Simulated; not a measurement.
input.yaml

```yaml
crystal:
  periodic: [false, false, false]
  atoms:
    - { symbol: C, position_ang: [-1.3255, -0.936, 0.8444] }
    - { symbol: Si, position_ang: [0.2275, 0.0581, 0.8358] }
    - { symbol: Ga, position_ang: [2.4111, -1.5783, 1.6191] }
    - { symbol: Si, position_ang: [0.7219, 0.8207, -1.2297] }
    - { symbol: "N", position_ang: [-0.7049, 1.8346, -1.7921] }
    - { symbol: H, position_ang: [-1.2978, -1.7247, 0.1218] }
    - { symbol: H, position_ang: [-2.1737, -0.2184, 0.5236] }
    - { symbol: H, position_ang: [-1.5378, -1.2602, 1.8458] }
    - { symbol: H, position_ang: [0.1213, 1.2203, 1.7971] }
    - { symbol: H, position_ang: [1.7694, -1.1942, 1.3895] }
    - { symbol: H, position_ang: [1.5321, -2.2109, 0.205] }
    - { symbol: H, position_ang: [0.8114, -0.3262, -2.1212] }
    - { symbol: H, position_ang: [1.8423, 1.6212, -1.2351] }
    - { symbol: H, position_ang: [-0.29726, 2.79018, -2.10655] }
    - { symbol: H, position_ang: [-1.08352, 1.40145, -2.67381] }
basis:
  gaussian: { orbitals: def2-SVP }
hamiltonian:
  xc: { name: BHLYP }
relax:
  f_tol: 0.015
  max_steps: 40
output:
  orbitals: {}
```

Command:

```bash
$ dft run input.yaml --threads 2 --pin off --max-ram 3072MiB --backend cpu --events-out ev --progress --plain --runs-dir out
```

Hardware: 2 threads of Arm Neoverse V1 (shared host).

Q: Roughly how long does this run take, and how much memory?

A: 4.8 min, with a peak of 0.41 GiB, for 39 ionic steps.
